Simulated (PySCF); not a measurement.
C3H5ClOSi, SMILES C([Si@H](Cl)O)C#C. Heavy atoms are numbered as in [CH:1]#[C:2][CH2:3][Si@@H:4]([OH:5])[Cl:6]. Hydrogens are named by the atom that carries them.

Geometry optimised at PBE0-D3(BJ)/def2-SVP. The structure was generated by enumeration; whether it is a known compound was not checked. The values are those of a single conformer.

Computed with PBE0/def2-TZVP (PySCF).

ESP charges are fitted to the potential on shells at 1.4 to 2.0 van der Waals radii. Atomic charges (e), one atom of each kind:

```
atom       ESP fit  meta-Löwdin    IAO  Löwdin
---------  -------  -----------  -----  ------
C1 (CH)      -0.55        -0.23  -0.26   -0.11
C2            0.16        -0.03  -0.03   -0.15
C3 (CH2)     -0.42        -0.48  -0.60   -0.36
Si4 (SiH)     0.45         1.06   1.20   -0.12
O5 (OH)      -0.60        -0.74  -0.79   -0.11
Cl6          -0.17        -0.31  -0.33    0.22
H on C1       0.34         0.18   0.20    0.13
H on C3       0.18         0.15   0.18    0.17
H on Si4      0.00        -0.10  -0.13   -0.02
H on O5       0.42         0.36   0.38    0.18
```

Computed Mayer and Wiberg (Löwdin basis) orders of the bonds:
```tsv
bond	Mayer	Wiberg
C1–C2	2.77	2.94
C2–C3	1.06	1.36
C3–Si4	0.97	1.06
Si4–O5	1.22	1.69
Si4–Cl6	1.15	1.79
```
